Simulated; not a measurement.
A nudged elastic band was laid between two geometries of ClH + H6O2Si2 (12 atoms, charge 0, multiplicity 1).

Level of theory: RKS revPBE-D4/def2-SVP.

```json
{
 "movable images": "5",
 "climbing image": "yes",
 "spring": "5.0 eV/Å²",
 "optimiser": "quadratic models (default)",
 "start path": "through a guess of the saddle point",
 "force threshold": "0.05 eV/Å",
 "iteration limit": "60",
 "end points": "relaxed"
}
```

Image 0:

```xyz
12
Properties=species:S:1:pos:R:3
Si -0.410 -0.506 0.636
O 0.975 -1.240 -0.030
O -1.116 0.518 -0.475
Si -0.820 1.956 -1.306
H 0.120 0.246 1.815
H -1.439 -1.536 0.981
H 1.889 -2.048 1.329
Cl 2.223 -2.641 2.458
H 0.804 -1.885 -0.741
H -0.131 2.947 -0.407
H 0.047 1.684 -2.505
H -2.142 2.505 -1.755
```

Image 6:

```xyz
12
Properties=species:S:1:pos:R:3
Si -0.837 -0.871 1.170
O 1.833 -0.119 -0.235
O -1.198 0.245 0.011
Si -0.528 1.295 -1.142
H 0.159 -0.386 2.180
H -2.115 -1.282 1.829
H 2.239 -0.036 0.648
Cl -0.048 -2.638 0.327
H 1.696 -1.084 -0.322
H 0.416 2.278 -0.515
H 0.095 0.541 -2.277
H -1.713 2.056 -1.674
```

Task: Which bonds break or form, and what moves?

Result: Bonds broken: Si1–O2, H7–Cl8. Bonds formed: Si1–Cl8, O2–H7. ClH + H6O2Si2 becomes ClH5OSi2 + H2O.

Task: What energy profile does the band end with?

Result: It converged. The highest image is number 3 of 0 to 6, 0.66 eV above the first end and 0.80 eV above the last; the last end lies 0.14 eV below the first. A vibrational analysis at the climbing image gives one clearly imaginary mode, 158i cm⁻¹: a first-order saddle point. The orbitals stay closed-shell, which can raise the energy where a bond breaks towards radicals; this wasn't checked here.

```
image  path coordinate (Å)  energy (eV)  Si1–O2 (Å)  H7–Cl8 (Å)  Si1–Cl8 (Å)
    0                 0.00         0.00        1.70        1.32         3.85
    1                 0.69         0.02        1.71        1.32         3.51
    2                 1.38         0.26        1.75        1.38         2.97
    3                 2.07         0.66        1.90        1.80         2.50
    4                 3.72         0.34        2.99        2.19         2.14
    5                 5.37        -0.07        3.25        2.69         2.11
    6                 7.02        -0.14        3.11        3.48         2.11
```

Task: What is the geometry of the highest image?

Result: 
```xyz
12
Properties=species:S:1:pos:R:3
Si -0.214 -0.569 0.981
O 1.168 -1.171 -0.179
O -0.961 0.262 -0.310
Si -0.716 1.688 -1.160
H 0.254 0.523 1.878
H -1.287 -1.550 1.288
H 1.562 -1.867 0.523
Cl 1.270 -2.105 2.285
H 0.851 -1.565 -1.019
H -0.090 2.740 -0.280
H 0.201 1.437 -2.331
H -2.038 2.178 -1.675
```

Task: What are the harmonic wavenumbers there?

Result: 158i, 45, 68, 70, 173, 240, 372, 412, 464, 513, 573, 702, 710, 727, 794, 858, 859, 915, 922, 956, 1011, 1025, 1271, 2137, 2146, 2179, 2213, 2261, 2359, 3658 cm⁻¹.

The band took 26 iterations and roughly 3 core-minutes.

Time of the run: 100 s on 2 threads of AMD EPYC 9R45 96-Core Processor (Zen 5), with other jobs on the host, peak memory 0.17 GiB.
